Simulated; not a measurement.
Correlation energies from several functionals, in hartree. Species: Cd25+ [Ar] 3d5; Zn+ [Ar] 3d10 4s1; Li+ [He]; Cm+ [Rn] 5f7 7s2. All-electron calculation, non-relativistic Kohn-Sham, LDA (Slater exchange, Perdew-Wang correlation), spin-polarised, spherical densities, point nucleus. Program: a radial shooting solver on a logarithmic mesh with Libxc functionals. Every spin shell is full or empty, so the densities are truly spherical. Functionals are evaluated on that one density, not self-consistently.

functional    Cd25+      Zn+        Li+      Cm+
PW92        -2.5796  -2.6069   -0.13364  -10.091
VWN5        -2.5900  -2.6195   -0.13428  -10.131
Wigner      -1.1839  -1.5244   -0.10126  -5.0581
Chachiyo    -2.5419  -2.5669   -0.13038  -9.9795
PBE         -1.1777  -1.3749  -0.044172  -6.0107
PBEsol      -1.3660  -1.5758  -0.055998  -6.7097
P86         -1.4722  -1.5594  -0.044726  -6.7462
PW91        -1.3345  -1.4938  -0.049967  -6.4394
AM05        -2.3822  -2.4018   -0.11639  -9.5431
OP (B88)    -1.1801  -1.3489  -0.060317  -5.0963
TPSS        -1.1828  -1.3770  -0.045266  -6.0087
revTPSS     -1.1944  -1.3984  -0.048015  -6.0561
SCAN        -1.1704  -1.3918  -0.040184  -6.0851
Tao-Mo      -1.1241  -1.3111  -0.030669  -5.8953

Time and hardware: 4 timed runs behind this needed 0.11 to 0.48 s of wall time each, on one thread (processor not recorded).
